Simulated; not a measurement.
`C[SiH](S)CF` + `CCCCN` → `CCCCNC` + `FC[SiH2]S`  (substitution at a C–Si bond)

Computed with an electronic-structure code on PBE0-D4/def2-TZVP structures; ΔE is electronic, products minus reactants. CCSD(T)/CBS adds triple-zeta CCSD(T) − MP2 to the extrapolated MP2 energy (def2 sets, frozen cores). Functionals use def2-TZVPP. B3LYP here is the variant with VWN-RPA as its local correlation; programs differ in this. Each species was taken in one conformer, which may not be the lowest.

`C[SiH](S)CF`:

```xyz
12

C    -0.993   -1.251    0.267
Si   -0.433    0.513    0.082
S     0.041    1.448    1.951
C     1.103    0.594   -1.024
F     0.858   -0.062   -2.230
H    -1.909   -1.309    0.858
H    -0.228   -1.855    0.760
H    -1.184   -1.685   -0.719
H    -1.501    1.372   -0.489
H     0.903    0.491    2.336
H     1.380    1.630   -1.245
H     1.963    0.114   -0.545
```

`CCCCN`:

```xyz
16

C    -1.072   -0.651    1.444
C     0.391   -0.520    1.054
C     0.693    0.714    0.212
C    -0.025    0.761   -1.127
N     0.294   -0.409   -1.933
H    -1.706   -0.809    0.569
H    -1.429    0.247    1.959
H    -1.226   -1.500    2.114
H     0.698   -1.411    0.502
H     1.007   -0.481    1.959
H     1.774    0.771    0.033
H     0.431    1.618    0.774
H    -1.107    0.767   -0.964
H     0.219    1.715   -1.620
H    -0.221   -0.398   -2.804
H     1.279   -0.413   -2.172
```

`CCCCNC`:

Cartesian coordinates in Å:
```
C -0.508 -0.782 -2.116
C -1.372 -0.023 -1.123
C -0.648 1.125 -0.430
C 0.569 0.710 0.380
N 0.233 -0.262 1.397
C 1.365 -0.652 2.205
H -1.090 -1.536 -2.649
H 0.313 -1.299 -1.614
H -0.074 -0.109 -2.862
H -1.747 -0.719 -0.368
H -2.249 0.382 -1.639
H -1.351 1.648 0.231
H -0.328 1.863 -1.174
H 1.319 0.257 -0.279
H 1.045 1.614 0.803
H -0.501 0.109 1.988
H 2.092 -1.180 1.582
H 1.891 0.195 2.679
H 1.044 -1.339 2.990
```

`FC[SiH2]S`:

Cartesian coordinates in Å:
```
F -0.460 -1.180 1.401
C 0.621 -0.780 0.618
Si 0.150 0.776 -0.351
S -1.503 0.387 -1.640
H 0.880 -1.604 -0.054
H 1.473 -0.596 1.282
H 1.279 1.162 -1.235
H -0.147 1.866 0.612
H -2.292 -0.031 -0.634
```

```tsv
level	ΔE (kJ/mol)
PBE-D4	74.2
r2SCAN-D4	77.3
ωB97X-V	72.0
B3LYP	71.6
SCS-MP2/def2-TZVPP	72.9
CCSD/def2-TZVPP	73.2
MP2/CBS(def2)	81.1
CCSD/CBS(def2)	76.6
```

Q: What does CCSD(T)/CBS give? (Best estimate.)

A: The calculation gave: +77.1 kJ/mol. The listed levels differ from it by -2.9, 0.2, -5.1, -5.5, -4.2, -3.9, 4.0, -0.5 kJ/mol.

Largest T1 diagnostic among the species: 0.011.

In def2-TZVPP, CCSD(T) changes the Hartree–Fock value by +6.3 kJ/mol (the triples alone add +0.5 kJ/mol) and MP2 changes it by +10.3 kJ/mol.

CCSD(T)/CBS has its own doubt, a few kJ/mol and more with outer-core shells, so smaller differences from it don't rank the levels.

Wall times of runs on species here (9 to 19 atoms): PBE-D4/def2-TZVPP single point (4 runs), 1.8 to 2.8 s each on 2 to 4 threads, plus one NVIDIA H100 GPU for one of the runs; PBE0-D4/def2-TZVPP single point (4 runs), 1.6 to 3.8 s each on 2 to 4 threads, plus one NVIDIA H100 GPU for one of the runs; r2SCAN-D4/def2-TZVPP single point (4 runs), 2.2 to 6 s each on 2 to 4 threads, plus one NVIDIA H100 GPU for one of the runs; PBE0-D4/def2-TZVP relaxation (4 runs), 10 to 37 s each on 2 to 4 threads, plus one NVIDIA H100 GPU for one of the runs; CCSD(T)/def2-TZVPP single point (4 runs), 8 s to 3.9 min each on 2 to 4 threads, plus one NVIDIA H100 GPU for one of the runs; PBE0-D4/def2-TZVP vibrational analysis (2 runs), 1.8 to 3.5 min each on 2 to 4 threads. They ran on various AMD EPYC, Arm Neoverse and Intel Xeon processors. The hosts and some GPUs were shared, and the program was a development build.
